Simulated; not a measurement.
System: SnH2F2, charge 0, singlet. SnH2F2 (SMILES [F][SnH2][F]).
B3LYP-D3(BJ)/def2-TZVP minimum from the program:
```
Sn
F 1 1.9230
F 1 1.9230 2 103.40
H 1 1.6964 2 106.91 3 112.64
H 1 1.6964 4 124.01 2 -124.89
```
Charge 0, spin multiplicity 1.

Quantity: atomisation energy (electronic, to ground-state atoms), in kcal/mol. UHF or UKS for unpaired electrons; spin-orbit terms are left out. Cores are frozen in correlated methods (noble-gas shells, and filled d and f shells in the p block). Past Kr the def2 sets carry scalar-relativistic core potentials. CBS(X,Y): correlation extrapolated as X^-3, Hartree-Fock from the larger set. A bracket is a step between two methods taken in the basis named. For partners of very few electrons the exact lower level stands in for a higher one. Spin-orbit terms, left out, reach several kcal/mol for Br and I, and more for heavier atoms.

CCSD(T)/CBS(def2-TZVPP,def2-QZVPP) + [CCSDT(Q) - CCSD(T)]/def2-SVP gives 349.9 kcal/mol.

### Question
How far off this value is PBE/def2-TZVPD, in which direction, and how far these levels: B3LYP/def2-TZVPD, PBE0/def2-TZVPD, wB97M-V/def2-TZVPD, B2PLYP/def2-TZVPD, CCSD(T)/CBS(def2-TZVPP,def2-QZVPP)?

### Answer
PBE gives 342.4 kcal/mol, 7.5 kcal/mol below it. Differences of the others: B3LYP/def2-TZVPD -15.7; PBE0/def2-TZVPD -19.9; wB97M-V/def2-TZVPD -10.5; B2PLYP/def2-TZVPD -12.8; CCSD(T)/CBS(def2-TZVPP,def2-QZVPP) -0.8 kcal/mol.
